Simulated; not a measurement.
All-electron atom: Pr IV in [Kr] 4d10 4f2 5p6 6s2 (not the ground configuration).

Calculated with a radial shooting solver on a logarithmic mesh with Libxc functionals: Dirac Kohn-Sham, LDA (Slater exchange, Perdew-Wang correlation), spin-unpolarised, spherical densities, finite nucleus; open shells fill j = l - 1/2 first; Fermi nuclear charge, rms radius 4.8919 fm.

Energy parts (hartree):
total: -9230.5111
kinetic: 9924.9033
electron-nucleus: -22442.7210
Hartree: 3495.5020
exchange-correlation: -208.1954

Orbitals (lengths in bohr, moments of r in powers of bohr; <r^-3> diverges for s and p1/2):
orbital	occ.	eigenvalue (hartree)	<r^-3>	<r^4>	small-component weight
1s1/2	2	-1535.269	-	1.650e-06	4.77e-02
2s1/2	2	-248.3060	-	0.0002697	1.04e-02
2p1/2	2	-234.8812	-	0.0001690	1.04e-02
2p3/2	4	-217.1826	7504	0.0002124	9.79e-03
3s1/2	2	-54.85585	-	0.01092	3.20e-03
3p1/2	2	-49.13052	-	0.01011	3.15e-03
3p3/2	4	-45.62600	1527	0.01201	2.97e-03
3d3/2	4	-35.59153	251.8	0.009088	2.85e-03
3d5/2	6	-34.83547	228.1	0.009589	2.80e-03
4s1/2	2	-12.18495	-	0.2766	1.00e-03
4p1/2	2	-10.03856	-	0.3215	9.33e-04
4p3/2	4	-9.27355	334.1	0.3805	8.72e-04
4d3/2	4	-5.73545	46.04	0.5693	7.26e-04
4d5/2	6	-5.60000	41.30	0.6002	7.10e-04
4f5/2	2	-1.57052	5.398	2.781	4.08e-04
4f7/2	0	-1.55460	5.261	2.864	4.03e-04
5p1/2	2	-2.16575	-	11.02	2.06e-04
5p3/2	4	-2.03400	57.61	12.99	1.92e-04
6s1/2	2	-0.93056	-	156.0	6.53e-05

The highest occupied level is 6s1/2 at -25.322 eV. The configuration is held as typed, so some empty levels lie below it. The density falls to 0.001 e/bohr^3 at r = 4.49 bohr. The electron density at the nucleus is 4.149e+05 e/bohr^3. Summed over all electrons, <r^2> = 52.24 bohr^2, which gives a Langevin (diamagnetic) susceptibility term of -41.4 x 10^-6 cm^3/mol.

Timing: the calculation behind this needed 0.17 s (wall time) on one thread (processor not recorded).
